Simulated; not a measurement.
Values are calculated unless marked as measured or tabulated.
All-electron atom: Sm4+ in [Xe] 4f4 (the NIST ground configuration).

Code: a radial shooting solver on a logarithmic mesh with Libxc functionals. Model: Dirac Kohn-Sham, BLYP, spin-unpolarised, spherical densities, point nucleus; open shells fill j = l - 1/2 first.

Energy parts (eV):
part                      energy
total                 -283878.21
kinetic                307884.03
electron-nucleus      -692656.29
Hartree                107299.35
exchange-correlation    -6405.29

Orbitals (lengths in bohr, moments of r in powers of bohr; r(max) is where P^2 peaks; r(90%) holds 90 % of the orbital's charge):
orbital  occ.  eigenvalue (eV)      <r>  r(90%)   r(max)
1s1/2       2        -46690.47  0.02274  0.0411  0.01449
2s1/2       2        -7669.821  0.09649   0.150  0.08231
2p1/2       2        -7272.354  0.08073   0.133  0.06236
2p3/2       4        -6669.362  0.08736   0.142  0.06800
3s1/2       2        -1722.578   0.2546   0.374   0.2339
3p1/2       2        -1551.626   0.2442   0.367   0.2209
3p3/2       4        -1429.590   0.2570   0.385   0.2329
3d3/2       4        -1133.102   0.2287   0.357   0.1857
3d5/2       6        -1106.610   0.2327   0.363   0.1891
4s1/2       2        -384.0336   0.5772   0.829   0.5390
4p1/2       2        -318.3763   0.5906   0.859   0.5445
4p3/2       4        -291.2462   0.6190   0.900   0.5699
4d3/2       4        -183.0411   0.6577   0.987   0.5803
4d5/2       6        -178.1409   0.6676    1.00   0.5885
5s1/2       2         -86.7503    1.343    1.92    1.228
5p1/2       2         -67.6806    1.475    2.13    1.325
5p3/2       4         -63.3284    1.548    2.23    1.390
4f5/2       4         -51.8531   0.8440    1.41   0.5925
4f7/2       0         -51.1955   0.8517    1.42   0.5968

The highest occupied level is 4f5/2 at -51.853 eV. For comparison, the ionisation energy in NIST's Atomic Spectra Database is 62.7 eV (semi-empirical). In exact Kohn-Sham theory the highest level is minus the ionisation energy, but local and semilocal functionals leave it too shallow, through self-interaction and a potential that decays too fast; potentials with the right tail come closer. Summed over all electrons, <r^2> = 32.99 bohr^2, which gives a Langevin (diamagnetic) susceptibility term of -26.1 x 10^-6 cm^3/mol.

Beside tabulated values, note that spin-unpolarised runs miss the spin-polarisation part of the exchange energy of open shells.

The run behind this took 0.19 s (wall time) on one thread (processor not recorded).
